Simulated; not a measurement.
C12H16O32Ti6 (started as a model of: Ti6O4(OH)4(O2CH)12), relaxed as a singlet with RKS PBE-D4/def2-SVP, starting from the GFN2-xTB geometry. Force threshold 0.03 eV/Å.

Single mean-field runs in def2-SVP are fitted with def2-universal-jkfit.

Start:

```xyz
66

Ti    2.114   -0.830   -0.400
Ti   -2.116    0.827    0.400
Ti   -0.054    0.884   -2.130
Ti    0.057   -0.883    2.130
Ti    0.919    1.962    0.788
Ti   -0.921   -1.961   -0.789
O     1.820    1.232   -1.069
O     0.479   -0.806   -1.401
O     1.306    0.103    1.058
O     0.762   -2.245    0.576
O    -0.525    1.553   -0.396
O    -1.889   -0.150   -1.541
O    -0.691    1.163    2.030
O    -1.260   -0.848    0.733
O     3.065   -0.612   -2.328
O     1.575    0.568   -3.525
C     2.605   -0.125   -3.382
O     3.229   -1.864    1.134
O     1.815   -1.902    2.880
C     2.928   -2.052    2.332
O     3.886    0.299    0.122
O     3.063    2.224    0.937
C     3.972    1.396    0.714
O     2.403   -2.774   -1.313
O     0.311   -3.550   -1.577
C     1.547   -3.566   -1.762
O    -3.157    2.019   -1.073
O    -1.740    2.063   -2.815
C    -2.750    2.432   -2.180
O    -3.141    0.451    2.269
O    -1.645   -0.725    3.461
C    -2.780   -0.256    3.233
O    -2.412    2.838    1.144
O    -0.323    3.619    1.411
C    -1.566    3.733    1.350
O    -3.881   -0.373    0.050
O    -3.056   -2.294   -0.771
C    -3.959   -1.569   -0.303
O     0.568    2.920   -2.524
O     1.238    3.660   -0.511
C     0.925    3.800   -1.713
O    -0.736   -0.284   -3.818
O    -1.332   -2.245   -2.899
C    -1.076   -1.486   -3.858
O     0.912    0.220    3.785
O     1.504    2.178    2.860
C     1.488    1.329    3.775
O    -0.736   -2.845    2.557
O    -1.414   -3.593    0.551
C    -1.334   -3.637    1.797
H     2.544    1.719   -1.492
H     1.062   -3.139    0.805
H    -2.638   -0.208   -2.154
H    -0.967    1.626    2.836
H     3.195   -0.319   -4.309
H     3.751   -2.415    2.992
H     4.989    1.679    1.071
H     1.937   -4.401   -2.391
H    -3.377    3.215   -2.670
H    -3.565   -0.486    3.993
H    -1.971    4.759    1.518
H    -4.964   -2.043   -0.202
H     0.988    4.839   -2.115
H    -1.180   -1.932   -4.875
H     2.040    1.601    4.706
H    -1.843   -4.497    2.291
```

**Question.** Estimate the energy that the relaxation releases and the steps that it takes.

**Answer.** 133.2 kJ/mol, in 5 steps; 26 s on 11 threads of AMD EPYC 7R13 on a shared host and a whole NVIDIA H100 80GB HBM3. No frequencies were taken in this run, so the end may be a saddle point.

**Question.** Does the start keep its bonding and symmetry?

**Answer.** By distances, no bond broke or formed. The bond that changes most is Ti2–O13, from 2.19 to 2.13 Å (atoms count from 1). Point group Td at the start, Td at the end, both within 0.05 Å.

**Question.** Predict the relaxed structure.

**Answer.** 
```xyz
66

Ti    2.152   -0.846   -0.409
Ti   -2.152    0.846    0.409
Ti   -0.058    0.899   -2.168
Ti    0.058   -0.899    2.168
Ti    0.938    1.997    0.803
Ti   -0.938   -1.997   -0.803
O     1.708    1.155   -0.999
O     0.488   -0.820   -1.427
O     1.329    0.106    1.082
O     0.717   -2.108    0.539
O    -0.537    1.580   -0.404
O    -1.773   -0.142   -1.443
O    -0.651    1.095    1.904
O    -1.280   -0.865    0.749
O     3.075   -0.587   -2.290
O     1.557    0.611   -3.500
C     2.636   -0.032   -3.340
O     3.209   -1.884    1.097
O     1.772   -1.919    2.868
C     2.878   -2.138    2.293
O     3.868    0.288    0.076
O     3.033    2.242    0.907
C     3.961    1.431    0.612
O     2.414   -2.759   -1.269
O     0.291   -3.549   -1.539
C     1.551   -3.599   -1.659
O    -3.165    1.977   -1.059
O    -1.727    2.015   -2.829
C    -2.785    2.335   -2.213
O    -3.119    0.493    2.253
O    -1.601   -0.706    3.462
C    -2.729   -0.168    3.261
O    -2.418    2.800    1.167
O    -0.295    3.591    1.438
C    -1.558    3.687    1.447
O    -3.865   -0.331    0.027
O    -3.030   -2.283   -0.807
C    -3.955   -1.520   -0.399
O     0.590    2.876   -2.536
O     1.273    3.631   -0.494
C     1.021    3.752   -1.729
O    -0.760   -0.249   -3.796
O    -1.362   -2.240   -2.859
C    -1.170   -1.447   -3.827
O     0.860    0.211    3.777
O     1.465    2.200    2.839
C     1.382    1.365    3.787
O    -0.689   -2.836    2.555
O    -1.375   -3.590    0.514
C    -1.232   -3.668    1.770
H     2.433    1.646   -1.424
H     1.021   -3.004    0.768
H    -2.526   -0.202   -2.057
H    -0.927    1.560    2.713
H     3.299   -0.103   -4.242
H     3.663   -2.636    2.919
H     5.001    1.779    0.840
H     1.955   -4.515   -2.162
H    -3.487    3.010   -2.768
H    -3.475   -0.275    4.090
H    -1.968    4.682    1.759
H    -4.990   -1.947   -0.437
H     1.222    4.763   -2.170
H    -1.409   -1.852   -4.844
H     1.810    1.696    4.768
H    -1.622   -4.604    2.247
```
Bond lengths (bridged metal pairs left out): 48 × O–Ti 1.95 to 2.13 Å; 24 × C–O 1.27 Å; 12 × C–H 1.12 Å; 4 × H–O 0.97 Å.
